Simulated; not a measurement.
Exchange energies: the exact (Fock) value of the Kohn-Sham orbitals and density-functional approximations, as 100 (|E| - |E exact|)/|E exact|, negative where the magnitude is too small. Species: Eu [Xe] 4f7 6s2; Sb [Kr] 4d10 5s2 5p3; Ce43+ [Ne] 3s2 3p3. Calculated with a radial shooting solver on a logarithmic mesh with Libxc functionals: non-relativistic Kohn-Sham, PBE, spin-polarised, spherical densities, point nucleus. Every spin shell is full or empty, so the densities are truly spherical. Functionals are evaluated on that one density, not self-consistently.

| functional | Eu | Sb | Ce43+ |
|---|---|---|---|
| exact (hartree) | -230.294 | -163.751 | -113.069 |
| LDA | -4.20 | -4.82 | -6.95 |
| B88 | +0.20 | +0.01 | +0.10 |
| PBE | -0.24 | -0.43 | -0.47 |
| revPBE | -0.13 | -0.30 | -0.11 |
| RPBE | -0.08 | -0.25 | -0.01 |
| PW91 | +0.17 | -0.02 | -0.04 |
| PW86 | -0.14 | -0.21 | +0.30 |
| OPTX | +1.68 | +1.24 | +0.51 |
| WC | -0.59 | -0.86 | -1.29 |
| AM05 | -3.94 | -4.50 | -6.12 |
| B86b | +0.15 | -0.01 | +0.11 |
| TPSS | -0.22 | -0.30 | +0.10 |
| revTPSS | -0.79 | -0.93 | -0.69 |
| SCAN | +0.22 | +0.16 | +0.23 |
| MS2 | -0.50 | -0.60 | -0.14 |

Run times: 3 timed runs behind this took 0.17 to 0.38 s of wall time each, on one thread (processor not recorded).
